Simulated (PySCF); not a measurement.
(MeGaNMe)3 ring, C6H18Ga3N3.
Bonds: Ga1–C2, Ga1–N3, Ga1–N11, N3–C4, N3–Ga5, Ga5–C6, Ga5–N7, N7–C8, N7–Ga9, Ga9–C10, Ga9–N11, N11–C12. Hydrogens: H13, H14, H15 on C2; H16, H17, H18 on C4; H19, H20, H21 on C6; H22, H23, H24 on C8; H25, H26, H27 on C10; H28, H29, H30 on C12.

Computed, not measured: TDDFT CAM-B3LYP/def2-SVPD, vertical, gas phase, core orbitals frozen in the response in PySCF. Geometry: PBE0-D3(BJ)/def2-SVP, one conformer, isolated molecule. The CAM-B3LYP/def2-SVPD calculation is non-relativistic and has no spin–orbit coupling, an omission that weighs most on gallium.

Broadening: Gaussians 0.5 eV wide at half height, area fixed by f = 4.319×10⁻⁹ ∫ε dν̃. The width is an assumption, not a result. The curve ends short of the highest state used, and states not computed would add to its high-energy end.

| E (eV) | ε (L mol⁻¹ cm⁻¹) |
| --- | --- |
| 4.32 | 0 |
| 4.39 | 1 |
| 4.45 | 2 |
| 4.52 | 4 |
| 4.58 | 8 |
| 4.65 | 16 |
| 4.72 | 30 |
| 4.78 | 47 |
| 4.85 | 73 |
| 4.91 | 101 |
| 4.98 | 141 |
| 5.05 | 205 |
| 5.11 | 308 |
| 5.18 | 564 |
| 5.24 | 1016 |
| 5.31 | 2027 |
| 5.38 | 3830 |
| 5.44 | 6181 |
| 5.51 | 9884 |
| 5.57 | 13642 |
| 5.64 | 18064 |
| 5.70 | 21183 |
| 5.77 | 23232 |
| 5.84 | 23131 |

(1) Where are the band maxima, and which computed states make them?

(2) Coming from long wavelengths, where does ε first pass 100 L mol⁻¹ cm⁻¹?

(3) On this curve, what absorbance would a 10⁻⁵ mol/L sample give at 266 nm over a 1 cm path?

Results:

(1) 214 nm (5.80 eV), ε about 23000, made up of S4 (45%) and S5 (46%) (ε in L mol⁻¹ cm⁻¹; maxima over ε = 5, shares over 10%). The states used: S1 5.07 eV (f 0.0010); S2 5.08 eV (f 0.0010); S3 5.27 eV (f 0.0010); S4 5.75 eV (f 0.202); S5 5.83 eV (f 0.199); S6 5.83 eV (f 0.030); S7 6.06 eV (f 0.0088); S8 6.07 eV (f 0.0016); S9 6.18 eV (f 0.0032); S10 6.19 eV (f 0.0046); S11 6.26 eV (f 0.018); S12 6.33 eV (f 0.013); S13 6.42 eV (f 0.031); S14 6.44 eV (f 0.155).

(2) At about 253 nm (4.91 eV), 0.16 eV below S1.

(3) 266 nm is 4.661 eV, where ε is about 18 L mol⁻¹ cm⁻¹, so A = ε c l ≈ 0.00018 (Beer–Lambert, with the gas-phase spectrum and the assumed width).

The run took 7.8 min wall, 17 min CPU (with the writing of density and orbital grids) on Intel Xeon Platinum 8175M at 2.50 GHz, 2 threads (shared host), and the process peaked at 4.4 GiB of memory.
